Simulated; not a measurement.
`OC#C[SiH3]` + `[OH][Cd][Br]` → `[SiH3][O][Cd][Br]` + `C#CO`  (ligand exchange at the Si–C bond)

Isolated molecules relaxed with PBE0-D4/def2-TZVP; ΔE leaves out vibrations. CCSD(T)/CBS adds triple-zeta CCSD(T) − MP2 to the extrapolated MP2 energy (def2 sets, frozen cores). This one scheme is used for every species. DFT in def2-TZVPP. def2 core potentials past Kr. For Br, Cd outer-core shells are correlated without core-valence functions, which leaves a few kJ/mol of doubt a bond. Scalar relativity is left out up to krypton. Each species was taken in one conformer, which may not be the lowest.

(1) Is it downhill or uphill in electronic energy at CCSD(T)/CBS, and by how much? (Best estimate.)

(2) What do these levels give: LDA (SPW92), revPBE-D4, PBE0-D4, r2SCAN0-D4, PBE, BHLYP, LC-ωPBE, HF/def2-SVP, CCSD/def2-SVP, CCSD(T)/def2-SVP, HF/def2-TZVPP, SCS-MP2/def2-QZVPP? (Best estimate.)

Largest T1 diagnostic among the species: 0.014.

Results:

(1) Computed: Downhill: ΔE = -14.7 kcal/mol.

(2) Computed: LDA (SPW92) -10.8, revPBE-D4 -10.2, PBE0-D4 -12.6, r2SCAN0-D4 -14.3, PBE -10.2, BHLYP -16.5, LC-ωPBE -14.7, HF/def2-SVP -18.9, CCSD/def2-SVP -16.5, CCSD(T)/def2-SVP -15.8, HF/def2-TZVPP -19.6, SCS-MP2/def2-QZVPP -15.5 kcal/mol.

At CCSD(T), def2-SVP lies −1.1 kcal/mol from the extrapolated value and def2-TZVPP −0.7 kcal/mol. From r2SCAN to r2SCAN0 (25 % exact exchange), in def2-TZVPP and without D4, ΔE moves by −1.5 kcal/mol. In def2-TZVPP, CCSD(T) changes the Hartree–Fock value by +4.2 kcal/mol (the triples alone add +0.8 kcal/mol) and MP2 changes it by +4.6 kcal/mol.

Wall-clock times of runs on species here (4 to 8 atoms): revPBE-D4/def2-TZVPP single point (4 runs), 0.4 to 2.1 s each; PBE0-D4/def2-TZVPP single point (4 runs), 0.45 to 3.3 s each; PBE0-D4/def2-TZVP relaxation (4 runs), 3.5 to 90 s each; PBE0-D4/def2-TZVP vibrational analysis (4 runs), 10 s to 1.9 min each. They ran on 2 to 4 threads of Arm Neoverse V1 or Arm Neoverse V2 (where recorded). Some hosts were shared, so the times are rough. The program was a development build.
